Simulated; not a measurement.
Born–Oppenheimer molecular dynamics of F3GeH3S (8 atoms, charge 0, multiplicity 1). It starts at the highest image of a converged band. Of that band: Neighbouring images differ by up to 2.0 eV, so the band resolves the path poorly. A vibrational analysis at the climbing image gives one clearly imaginary mode, 1414i cm⁻¹: a first-order saddle point.

All numbers below come from an electronic-structure code, RKS B3LYP-D4/def2-SVP.

```
ensemble                      : NVE (velocity Verlet)
time step                     : 0.5 fs
steps asked                   : 200
starting velocities drawn for : 300 K
seed                          : 6955
```

Frames 2.5 fs apart, positions in Å, forces in eV/Å.

Velocities at 35.0 fs (Å/ps):

```
Ge 0.08 2.52 -5.16
H 26.57 -33.65 96.56
F -1.39 -2.54 -0.19
F 10.11 6.40 2.02
F -4.11 0.38 0.65
H 48.10 -39.95 96.13
S -4.94 -5.96 4.26
H -10.13 1.51 -2.70
```

```xyz
8
Properties=species:S:1:pos:R:3:forces:R:3 time_fs=35.0 energy_less_start_eV=-1.467 T=2193
Ge -0.475 -0.433 -0.208 -0.05 -0.16 -0.89
H 1.338 -1.057 3.301 1.14 0.23 -1.08
F -0.209 -1.675 -1.395 -0.13 0.42 -0.11
F -1.175 -1.504 0.942 0.58 0.12 0.71
F -1.772 0.697 -0.213 -0.66 0.11 -0.22
H 1.936 -0.934 2.761 -1.16 -0.22 1.04
S 1.083 1.053 -0.760 0.74 -1.15 0.08
H 0.516 1.997 -0.029 -0.46 0.66 0.47
8
Properties=species:S:1:pos:R:3:forces:R:3 time_fs=37.5 energy_less_start_eV=-1.560 T=2310
Ge -0.475 -0.427 -0.222 -0.38 -0.24 -0.78
H 1.437 -1.135 3.512 0.08 0.01 -0.10
F -0.213 -1.680 -1.396 -0.14 0.42 -0.14
F -1.149 -1.488 0.948 0.54 0.06 0.77
F -1.784 0.698 -0.212 -0.55 0.00 -0.25
H 2.023 -1.040 3.030 -0.09 0.00 0.07
S 1.071 1.037 -0.749 0.63 -0.25 0.45
H 0.480 2.015 -0.026 -0.08 0.00 -0.01
8
Properties=species:S:1:pos:R:3:forces:R:3 time_fs=40.0 energy_less_start_eV=-1.541 T=2287
Ge -0.475 -0.421 -0.236 -0.77 -0.33 -0.59
H 1.533 -1.213 3.722 -1.36 -0.16 0.97
F -0.217 -1.685 -1.397 -0.15 0.40 -0.19
F -1.121 -1.471 0.957 0.51 0.03 0.78
F -1.796 0.699 -0.212 -0.41 -0.12 -0.28
H 2.112 -1.145 3.300 1.35 0.16 -0.99
S 1.061 1.021 -0.738 0.54 0.64 0.74
H 0.438 2.035 -0.022 0.29 -0.62 -0.44
8
Properties=species:S:1:pos:R:3:forces:R:3 time_fs=42.5 energy_less_start_eV=-1.561 T=2314
Ge -0.476 -0.415 -0.250 -1.20 -0.46 -0.35
H 1.575 -1.297 3.970 1.27 0.10 -0.85
F -0.222 -1.688 -1.399 -0.16 0.36 -0.25
F -1.091 -1.455 0.968 0.50 0.03 0.74
F -1.811 0.700 -0.212 -0.25 -0.25 -0.32
H 2.254 -1.244 3.528 -1.28 -0.10 0.83
S 1.052 1.006 -0.725 0.89 0.82 0.52
H 0.412 2.020 -0.042 0.22 -0.50 -0.33
8
Properties=species:S:1:pos:R:3:forces:R:3 time_fs=45.0 energy_less_start_eV=-1.624 T=2393
Ge -0.477 -0.410 -0.265 -1.62 -0.63 -0.07
H 1.674 -1.377 4.181 0.30 0.01 -0.19
F -0.227 -1.690 -1.401 -0.18 0.30 -0.31
F -1.060 -1.438 0.982 0.51 0.07 0.65
F -1.826 0.700 -0.213 -0.09 -0.37 -0.36
H 2.340 -1.346 3.794 -0.30 -0.01 0.18
S 1.044 0.992 -0.711 1.63 0.36 -0.07
H 0.396 1.979 -0.080 -0.24 0.27 0.17
8
Properties=species:S:1:pos:R:3:forces:R:3 time_fs=47.5 energy_less_start_eV=-1.591 T=2353
Ge -0.481 -0.405 -0.279 -1.98 -0.81 0.23
H 1.779 -1.457 4.386 -1.65 -0.02 0.82
F -0.233 -1.691 -1.405 -0.21 0.23 -0.36
F -1.028 -1.421 0.997 0.51 0.13 0.52
F -1.841 0.698 -0.216 0.06 -0.47 -0.40
H 2.419 -1.450 4.065 1.65 0.02 -0.83
S 1.039 0.979 -0.697 2.10 0.26 -0.36
H 0.368 1.953 -0.109 -0.48 0.67 0.38
8
Properties=species:S:1:pos:R:3:forces:R:3 time_fs=50.0 energy_less_start_eV=-1.627 T=2399
Ge -0.485 -0.401 -0.294 -2.21 -0.95 0.53
H 1.820 -1.537 4.624 1.33 -0.03 -0.58
F -0.239 -1.691 -1.409 -0.25 0.14 -0.42
F -0.993 -1.404 1.014 0.51 0.19 0.37
F -1.857 0.696 -0.220 0.15 -0.55 -0.44
H 2.562 -1.552 4.303 -1.34 0.03 0.58
S 1.039 0.967 -0.684 1.78 1.14 -0.02
H 0.314 1.962 -0.119 0.02 0.02 -0.02
8
Properties=species:S:1:pos:R:3:forces:R:3 time_fs=52.5 energy_less_start_eV=-1.670 T=2453
Ge -0.492 -0.397 -0.308 -2.29 -1.05 0.80
H 1.919 -1.619 4.837 0.51 -0.02 -0.20
F -0.246 -1.691 -1.415 -0.29 0.07 -0.46
F -0.957 -1.386 1.032 0.49 0.26 0.21
F -1.871 0.691 -0.225 0.21 -0.60 -0.47
H 2.646 -1.652 4.566 -0.51 0.02 0.19
S 1.041 0.956 -0.671 1.36 1.88 0.27
H 0.262 1.972 -0.129 0.52 -0.55 -0.34
8
Properties=species:S:1:pos:R:3:forces:R:3 time_fs=55.0 energy_less_start_eV=-1.673 T=2458
Ge -0.501 -0.395 -0.322 -2.19 -1.10 1.02
H 2.034 -1.701 5.042 -1.88 0.14 0.56
F -0.254 -1.690 -1.423 -0.34 0.01 -0.48
F -0.920 -1.368 1.051 0.46 0.31 0.04
F -1.885 0.684 -0.232 0.22 -0.61 -0.50
H 2.715 -1.753 4.836 1.88 -0.14 -0.57
S 1.046 0.949 -0.657 1.37 1.77 0.17
H 0.239 1.953 -0.158 0.48 -0.37 -0.25
8
Properties=species:S:1:pos:R:3:forces:R:3 time_fs=57.5 energy_less_start_eV=-1.737 T=2541
Ge -0.511 -0.393 -0.334 -1.90 -1.11 1.18
H 2.077 -1.778 5.269 1.32 -0.14 -0.32
F -0.263 -1.690 -1.431 -0.39 -0.02 -0.47
F -0.881 -1.348 1.070 0.42 0.35 -0.13
F -1.899 0.676 -0.240 0.20 -0.59 -0.52
H 2.856 -1.858 5.084 -1.32 0.14 0.32
S 1.054 0.946 -0.643 1.76 0.95 -0.17
H 0.241 1.915 -0.200 -0.08 0.42 0.12
8
Properties=species:S:1:pos:R:3:forces:R:3 time_fs=60.0 energy_less_start_eV=-1.802 T=2623
Ge -0.523 -0.392 -0.346 -1.46 -1.05 1.29
H 2.176 -1.861 5.484 0.71 -0.09 -0.13
F -0.274 -1.690 -1.442 -0.44 -0.03 -0.44
F -0.840 -1.327 1.089 0.35 0.37 -0.28
F -1.912 0.666 -0.250 0.12 -0.54 -0.53
H 2.940 -1.958 5.345 -0.71 0.09 0.13
S 1.065 0.944 -0.630 1.80 0.42 -0.30
H 0.240 1.900 -0.236 -0.37 0.82 0.26
8
Properties=species:S:1:pos:R:3:forces:R:3 time_fs=62.5 energy_less_start_eV=-1.830 T=2661
Ge -0.536 -0.393 -0.356 -0.88 -0.92 1.36
H 2.301 -1.947 5.692 -2.01 0.31 0.23
F -0.285 -1.689 -1.454 -0.49 -0.02 -0.39
F -0.799 -1.306 1.107 0.27 0.37 -0.41
F -1.924 0.654 -0.262 -0.02 -0.46 -0.53
H 2.999 -2.054 5.611 2.01 -0.31 -0.23
S 1.079 0.943 -0.617 0.95 0.85 -0.03
H 0.221 1.928 -0.258 0.18 0.17 0.01
```

Of the whole run (100 fs, mean temperature of the second half 2642 K): The conserved energy stayed within 0.18 meV per atom of its start (net change 0.092 meV per atom), so the integration is sound. The system heated up, since it started high on the potential surface and ran downhill. A run of 0.1 ps of so small a system gives no equilibrium averages. The orbitals stay closed-shell, which can raise the energy where a bond breaks towards radicals; this wasn't checked here.

Run time: 11 min on 2 threads of Arm Neoverse V1, on a shared host, peak memory 0.26 GiB.
